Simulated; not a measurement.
`C[CH2][AlH][CH3]` + HI → `[CH3][AlH][I]` + `CC`  (ligand exchange at the Al–C bond)

Program: an electronic-structure code. Geometries: PBE0-D4/def2-TZVP. ΔE: electronic, gas phase. CBS: MP2 limit from def2 TZ/QZ plus the TZ coupled-cluster correction, frozen cores. This one scheme is used for every species. DFT in def2-TZVPP. def2 core potentials past Kr. For I outer-core shells are correlated without core-valence functions, which leaves a few kJ/mol of doubt a bond. One conformer a species, not always the lowest.

`C[CH2][AlH][CH3]`:

Z-matrix (Å, degrees):
```
C
C 1 1.528
H 1 1.094 2 111.7
H 1 1.094 2 111.7 3 119.3
H 1 1.094 2 112.4 3 -120.4
Al 2 1.962 1 116.9 3 -59.7
H 2 1.099 1 110.3 3 63.3
H 2 1.099 1 110.3 3 177.4
C 6 1.955 2 122.5 1 -0.1
H 6 1.596 2 118.5 1 179.9
H 9 1.096 6 110.7 2 -120.6
H 9 1.096 6 110.8 2 122.2
H 9 1.093 6 113.4 2 0.7
```

HI:

Cartesian coordinates in Å:
```
I 0.327 0.218 -0.703
H -0.327 -0.218 0.703
```

`[CH3][AlH][I]`:

```xyz
7

C    -0.512    0.352    0.747
Al    0.612   -0.488   -0.593
I     0.427    0.223   -2.965
H    -1.126   -0.400    1.254
H    -1.175    1.109    0.325
H     0.105    0.825    1.518
H     1.669   -1.622   -0.286
```

`CC`:

```xyz
8

C     0.675   -0.125   -0.324
C    -0.675    0.125    0.324
H     1.279    0.785   -0.353
H     1.246   -0.880    0.222
H     0.565   -0.478   -1.352
H    -1.279   -0.785    0.353
H    -1.246    0.880   -0.222
H    -0.565    0.478    1.352
```

CCSD(T)/CBS gives -183.3 kJ/mol.

Q: Another level gave -176.5 kJ/mol. Which?
A. r2SCAN0-D4/def2-TZVPP
B. LDA (SPW92)/def2-TZVPP
C. PBE0-D4/def2-TZVPP
D. PBE/def2-TZVPP

A: D. PBE -176.5, LDA (SPW92) -169.6, r2SCAN0-D4 -186.6, PBE0-D4 -181.1 kJ/mol.

Largest T1 diagnostic among the species: 0.009.

From BLYP to BHLYP (50 % exact exchange), in def2-TZVPP and without D4, ΔE moves by −12.3 kJ/mol. Leaving LDA and LC-ωPBE aside and taking each functional with its dispersion term where it has one, the values, not all of them listed here, spread over 17.2 kJ/mol, from PBE-QIDH to BLYP-D4. LDA lies +6.9 kJ/mol from PBE without D4. At CCSD(T), def2-SVP lies +3.3 kJ/mol from the extrapolated value and def2-TZVPP +5.3 kJ/mol.

CCSD(T)/CBS has its own doubt, a few kJ/mol and more with outer-core shells, so smaller differences from it don't rank the levels.

Wall-clock times of runs on species here (2 to 13 atoms): BLYP-D4/def2-TZVPP single point (4 runs), 0.3 to 1.6 s each; PBE0-D4/def2-TZVPP single point (4 runs), 0.35 to 2.1 s each; CCSD(T)/def2-SVP single point (4 runs), 0.35 to 2.3 s each; PBE0-D4/def2-TZVP relaxation (4 runs), 2 to 31 s each; CCSD(T)/def2-TZVPP single point (4 runs), 0.8 to 52 s each; PBE0-D4/def2-TZVP vibrational analysis (4 runs), 3.6 s to 2 min each. They ran on 2 to 4 threads of Intel Xeon at 2.8 GHz (where recorded). Some hosts were shared, so the times are rough. The program was a development build.
